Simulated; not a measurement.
Polarisabilities and homonuclear dispersion coefficients (atomic units). All-electron calculation, non-relativistic Kohn-Sham, LDA (Slater exchange, Perdew-Wang correlation), spin-polarised, spherical densities, point nucleus; open shells are filled with parallel spins first (spin-orbit coupling, left out, can overturn this in heavy ions). Program: a radial shooting solver on a logarithmic mesh with Libxc functionals. Response by self-consistent Sternheimer equations with the Hartree and adiabatic LDA kernel. For heavy and open-shell atoms this level of theory can miss by tens of per cent. "Uncoupled" leaves out the induced potential. Quadrupole and octupole values are given only where no p, d or f shell is open.

[
 {"species": "Mo2+", "configuration": "[Kr] 4d4", "alpha1 (bohr^3)": "9.931", "alpha1, uncoupled": "13.92", "C6": "52.99", "recommended alpha1": "-"},
 {"species": "Cr", "configuration": "[Ar] 3d5 4s1", "alpha1 (bohr^3)": "68.31", "alpha1, uncoupled": "106.3", "C6": "561.7", "recommended alpha1": "83 +/- 12"},
 {"species": "Nb", "configuration": "[Kr] 4d4 5s1", "alpha1 (bohr^3)": "92.79", "alpha1, uncoupled": "160.1", "C6": "1032", "recommended alpha1": "98 +/- 8"},
 {"species": "Cr2+", "configuration": "[Ar] 3d4", "alpha1 (bohr^3)": "4.488", "alpha1, uncoupled": "5.486", "C6": "13.47", "recommended alpha1": "-"},
 {"species": "Co+", "configuration": "[Ar] 3d8", "alpha1 (bohr^3)": "10.23", "alpha1, uncoupled": "13.62", "C6": "36.42", "recommended alpha1": "-"}
]

Recommended values: Schwerdtfeger and Nagle, table of static dipole polarisabilities (2023 update), measured or computed.

Beside tabulated values, note that relativity, absent from the non-relativistic runs, is large for the heavy elements.

Run times: 5 timed runs behind this took 1.2 to 7.2 s of wall time each (median 1.4 s), on one thread (processor not recorded).
